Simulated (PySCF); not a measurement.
## C2H6F2Si

The system: C2H6F2Si, a small molecule; neutral, singlet. The structure, one conformer, was relaxed in the gas phase by PBE0-D3(BJ)/def2-SVP. No frequency run checks that it is a minimum.

SMILES: C[Si](C)(F)F

```
atom   x (Å)   y (Å)   z (Å)
 Si1   0.162   0.261  -0.572
  C2   0.299  -1.555  -0.251
  F3   1.616   0.823  -1.023
  F4  -0.806   0.495  -1.853
  C5  -0.458   1.279   0.842
  H6   0.682  -2.078  -1.141
  H7   0.987  -1.755   0.585
  H8  -0.682  -1.984   0.002
  H9  -1.459   0.945   1.157
 H10   0.218   1.199   1.707
 H11  -0.525   2.340   0.557
```

Shieldings: GIAO PBE0/pcSseg-2. Shifts are against computed references at the same level: C TMS (σ 184.1 ppm), H TMS (σ 31.24 ppm), Si TMS (σ 341.3 ppm). Core levels by delta-SCF with SCAN, pcX-2 on the ionised atom and pcseg-1 elsewhere, spin-free X2C (2p3/2 is the spin-free 2p value less a third of a first-order spin-orbit splitting); from the vacuum level, for chosen atoms.

Problem. Give the shieldings and core levels atom by atom.

Solution. 
```tsv
atoms	bonded to	σ (ppm)	δ (ppm)	core level (eV)
Si1	2 C + 2 F	327.5	13.8	2p3/2 108.46
C2 C5	1 Si + 3 H	187.1	-3.0	1s 290.79
F3 F4	1 Si	316.3	-	1s 692.36
H6 H7 H8	1 C	30.97	0.27	-
H9 H10 H11	1 C	30.97	0.27	-
```

Values are those of this one static structure, with the three H of a rotating XH3 group averaged; atoms that internal rotation interchanges would show their mean in an NMR spectrum.

Problem. By CAM-B3LYP/def2-SVPD (TDDFT singlets, Tamm-Dancoff triplets, ionisation by delta-SCF), where does absorption start, and what does vertical ionisation take?

Solution. The lowest singlet lies at 8.48 eV (f 0.106), the strongest of the first 6 at 10.41 eV (f 0.107), the lowest triplet at 8.23 eV; vertical ionisation takes 11.50 eV.

The 3 runs behind this took 64 s in all, one thread each of Intel Xeon 6975P-C on a shared host, launched as `OMP_NUM_THREADS=1 python cluster_run.py task.json out`.
